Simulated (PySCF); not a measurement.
In(H)3(NH3) (H₆InN), SMILES N.[InH3] (of its parts, which are bonded in the computed structure), neutral, multiplicity 1.

Coordinates come from a PBE0-D3(BJ)/def2-TZVP optimisation. The def2 effective core potentials stand for the cores of In; spin–orbit coupling is left out.

The numbers are results of PBE0-D3(BJ)/def2-TZVP run with PySCF, not measurements.

Frequencies are harmonic and unscaled.

Modes within 1.5 cm⁻¹ of each other (mostly degenerate sets) share a row, with their intensities summed.

Computed vibrational spectrum:
```tsv
mode	ν (cm⁻¹)	IR (km/mol)	Raman (Å⁴/amu)	depolarisation	moving atoms (share of kinetic energy)
1	56	0.0	0.0	–	H 100 %
2	271	20.3	0.7	0.20	N 71 %, H 16 %, In 13 %
3–4	294	4.3	25.2	0.75	H 99 %
5–6	568	19.7	20.6	0.75	H 88 %, N 12 %
7–8	608	399.9	27.7	0.75	H 97 %
9	632	269.2	1.6	0.52	H 98 %
10	1164	166.0	1.3	0.23	H 84 %, N 16 %
11–12	1658	41.8	6.3	0.75	H 94 %
13–14	1765	762.0	177.1	0.75	H 99 %
15	1784	16.8	363.3	0.05	H 100 %
16	3505	8.7	100.5	0.00	H 98 %
17–18	3629	69.5	70.2	0.75	H 92 %, N 8 %
```
